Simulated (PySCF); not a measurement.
# Electronic structure of Po (polonium, neutral) at the PBE level

Configuration: [Xe] 4f14 5d10 6s2 6p4, high-spin 3P determinant. Computed with PySCF 2.14 in def2-SVP with the def2 core potential (60 electrons), with scalar relativity through the core potential.

| Item | Value |
| --- | --- |
| Total energy | -237.8028 hartree |
| One-electron energy | -412.5442 hartree |
| Hartree (Coulomb) energy | 193.0390 hartree |
| Exchange-correlation energy | -18.2976 hartree |
| ⟨S²⟩ | 2.0011 |
| ⟨L²⟩ | 2.006 |
| Sum of ⟨r⟩ | 34.56 bohr |
| Sum of ⟨r²⟩ | 68.61 bohr² |
| Traceless quadrupole moment −½Σ⟨3z² − r²⟩ along its main axis | -3.65 e·bohr² |
| Time after the integrals | 0.33 s of wall time on 1 thread of Neoverse-V2 (shared host) |

| shell | electrons | mean orbital energy (eV) | spread (eV) | rms radius, mean of both spins (bohr) |
| --- | --- | --- | --- | --- |
| 5s α | 1 | -171.35 | 0 | 0.870 |
| 5s β | 1 | -171.21 | 0 | 0.870 |
| 5p α | 3 | -107.03 | 0.559 | 0.987 |
| 5p β | 3 | -106.91 | 0.457 | 0.987 |
| 5d α | 5 | -32.974 | 0.674 | 1.27 |
| 5d β | 5 | -32.731 | 0.506 | 1.27 |
| 6s α | 1 | -17.140 | 0 | 2.19 |
| 6s β | 1 | -16.013 | 0 | 2.19 |
| 6p α | 3 | -6.028 | 0.990 | 2.98 |
| 6p β | 1 | -4.771 | 0 | 2.98 |

Energies and moments cover only the electrons outside the core potential. Spin-orbit coupling is strong in this species (close to jj coupling), so the high-spin LS determinant is a model state, not a physical level.
